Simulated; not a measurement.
Results of a calculation; reference values are marked as such.
All-electron atom: Br+ in [Ar] 3d10 4s2 4p4.

Level of theory: Dirac Kohn-Sham, PBE, spin-unpolarised, spherical densities, finite nucleus; open shells fill j = l - 1/2 first; Fermi nuclear charge, rms radius 4.1629 fm (a radial shooting solver on a logarithmic mesh with Libxc functionals).

Energy parts (eV):
part                       energy
total                  -70916.217
kinetic                 72719.798
electron-nucleus      -170919.787
Hartree                 29783.825
exchange-correlation    -2500.053

Orbitals (lengths in bohr, moments of r in powers of bohr; r(90%) holds 90 % of the orbital's charge):
orbital  occ.  eigenvalue (eV)  r(90%)      <r>  small-component weight
1s1/2       2        -13324.48  0.0764  0.04275                1.61e-02
2s1/2       2        -1743.402   0.293   0.1893                3.18e-03
2p1/2       2        -1571.058   0.266   0.1627                3.18e-03
2p3/2       4        -1523.553   0.272   0.1666                3.10e-03
3s1/2       2        -249.0749   0.821   0.5512                7.66e-04
3p1/2       2        -189.1502   0.851   0.5569                7.15e-04
3p3/2       4        -182.3145   0.866   0.5674                6.95e-04
3d3/2       4         -78.4264   0.968   0.5875                5.74e-04
3d5/2       6         -77.3404   0.975   0.5916                5.68e-04
4s1/2       2         -30.3242    2.42    1.635                1.18e-04
4p1/2       2         -17.8017    2.94    1.939                8.50e-05
4p3/2       2         -17.2333    3.00    1.976                8.22e-05

The highest occupied level is 4p3/2 at -17.233 eV. For comparison, the ionisation energy in NIST's Atomic Spectra Database is 21.591 eV (measured). In exact Kohn-Sham theory the highest level is minus the ionisation energy, but local and semilocal functionals leave it too shallow, through self-interaction and a potential that decays too fast; potentials with the right tail come closer.

Beside tabulated values, note that spin-unpolarised runs miss the spin-polarisation part of the exchange energy of open shells.

Cost: the calculation behind this needed 0.11 s of wall time on one thread (processor not recorded).
